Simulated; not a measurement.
Reactions of C₂H₄O₃Ti, SMILES `C#[C][Ti]([OH])([OH])[OH]`.

Calculated with an electronic-structure code (gas phase, PBE0-D4/def2-TZVP geometries, no zero-point term in ΔE). CCSD(T)/CBS is the MP2 limit (def2-TZVPP, def2-QZVPP) plus CCSD(T) − MP2 in def2-TZVPP, frozen cores. This one scheme is used for every species. Elements past krypton have def2 core potentials. For Br, Ge, Hf, I, Se, Ti outer-core shells are correlated without core-valence functions, which leaves a few kJ/mol of doubt a bond. Scalar relativity is left out up to krypton. One conformer a species, not always the lowest.

**Question.** Order these by ΔE at CCSD(T)/CBS, lowest first. (Best estimate.)
A. `C#[C][Ti]([OH])([OH])[OH]` + `CC(C)O[SiH3]` → `CC(C)[O][Ti]([OH])([OH])[OH]` + `C#C[SiH3]`
B. `C#[C][Ti]([OH])([OH])[OH]` + `OC(Cl)I` → `[OH][Ti]([OH])([OH])[I]` + `C#CC(O)Cl`
C. `C#[C][Ti]([OH])([OH])[OH]` + HBr → `[OH][Ti]([OH])([OH])[Br]` + `C#C`
D. `C#[C][Ti]([OH])([OH])[OH]` + `[F][Hf]([Cl])([Cl])[Cl]` → `[OH][Ti]([OH])([OH])[F]` + `C#[C][Hf]([Cl])([Cl])[Cl]`
E. `C#[C][Ti]([OH])([OH])[OH]` + `[OH][GeH3]` → `[OH][Ti]([OH])([OH])[OH]` + `C#[C][GeH3]`
F. `C#[C][Ti]([OH])([OH])[OH]` + H₂Se → `[OH][Ti]([OH])([OH])[SeH]` + `C#C`

**Answer.** B (-32.7 kcal/mol), C (-30.4 kcal/mol), E (-20.4 kcal/mol), F (-17.5 kcal/mol), A (-12.9 kcal/mol), D (+2.7 kcal/mol).

Largest T1 diagnostic: 0.024, for `C#[C][Ti]([OH])([OH])[OH]`.

Wall times of runs on species here: PBE0-D4/def2-TZVP vibrational analysis (17 runs), 3.5 s to 4.1 min each. They ran on 2 to 8 threads of various AMD EPYC, Arm Neoverse and Intel Xeon processors (where recorded), plus one NVIDIA H100 GPU for one of the runs. Some shared hosts and GPUs; development build.
